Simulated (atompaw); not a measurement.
# Plane-wave convergence, PAW (atompaw) potential for tin

```
Element                 : Sn
Generator               : atompaw 4.2.0.5
Type                    : PAW
Functional              : PBE
Relativity              : scalar-relativistic
Frozen core             : [Kr] 4d10
Valence charge          : 4
Reference configuration : 5s2 5p2
Partial waves           : 5s (bound): rc 2.50 bohr; 5s channel at -0.25 Ry: rc 2.30 bohr; 5p (bound): rc 2.50 bohr; 5p channel at 1.9 Ry: rc 2.50 bohr
Local potential         : ultrasoft scheme with l = 2 at 1 Ry, radius 1.95 bohr
Core correction         : smooth core density matched at 2.45 bohr
Augmentation charge     : sinc compensation charge, radius 2.05 bohr; PAW radius 2.50 bohr; waves and projectors: custom polynom2 7 10 vanderbiltortho
```

The pseudo-atom Hamiltonian at the reference potential is diagonalised in spherical Bessel functions j_l(qr) that vanish at 20 bohr, with q² up to the cutoff. All-electron valence levels (Ry): 5s -0.7754, 5p -0.2715.

**Question.** How do the lowest levels (Ry) of each channel move with the cutoff, and are there ghosts?

**Answer.**

| cutoff (Ry) | s #1 | s #2 | p #1 | p #2 | d #1 | d #2 | f #1 | f #2 | Σ f·Δε (mRy) |
| --- | --- | --- | --- | --- | --- | --- | --- | --- | --- |
| 8 | -0.7741 | -0.0331 | -0.2662 | 0.0229 | 0.0457 | 0.1247 | 0.1045 | 0.2238 | 13.1 |
| 10 | -0.7743 | -0.0332 | -0.2697 | 0.0225 | 0.0454 | 0.1240 | 0.1045 | 0.2238 | 5.8 |
| 15 | -0.7748 | -0.0332 | -0.2707 | 0.0224 | 0.0453 | 0.1236 | 0.1045 | 0.2238 | 2.8 |
| 18 | -0.7752 | -0.0332 | -0.2710 | 0.0224 | 0.0453 | 0.1236 | 0.1045 | 0.2238 | 1.5 |
| 25 | -0.7752 | -0.0332 | -0.2714 | 0.0223 | 0.0452 | 0.1235 | 0.1045 | 0.2238 | 0.4 |
| 30 | -0.7753 | -0.0332 | -0.2714 | 0.0223 | 0.0452 | 0.1234 | 0.1045 | 0.2238 | 0.3 |
| 400 | -0.7754 | -0.0332 | -0.2715 | 0.0223 | 0.0452 | 0.1233 | 0.1045 | 0.2238 | 0.0 |

Result: no extra level below or beside the all-electron valence levels (s, p, d, f tested); 10 mRy is reached at 10 Ry and 1 mRy at 21 Ry.

Run time: the atompaw run behind this took 3.8 s (wall time) on one thread (processor not recorded).
